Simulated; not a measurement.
Values are calculated unless marked as measured or tabulated.
Question: The hassium ion Hs2+, [Rn] 5f14 6d5 7s1. Code: a radial shooting solver on a logarithmic mesh with Libxc functionals. Model: non-relativistic Kohn-Sham, PBE, spin-polarised, spherical densities, point nucleus. Every spin shell is full or empty, so the densities are truly spherical. Functionals are evaluated on that one density, not self-consistently. Rank these orbital-free kinetic functionals by their error against the exact value of the orbitals, and give that value: Thomas-Fermi, von Weizsacker, TF + vW/9, revAPBEK, Thakkar, LKT, PG1, Ernzerhof.

Answer: Exact: 37552.0 hartree. From best to worst, with 100 (|E| - |E exact|)/|E exact| (equal figures are ties): revAPBEK +0.17, Ernzerhof -0.44, TF + vW/9 -0.62, Thakkar -0.85, Thomas-Fermi -4.18, PG1 +11.06, LKT +14.23, von Weizsacker -68.01.

Run time: the run behind this took 0.55 s on one thread (processor not recorded).
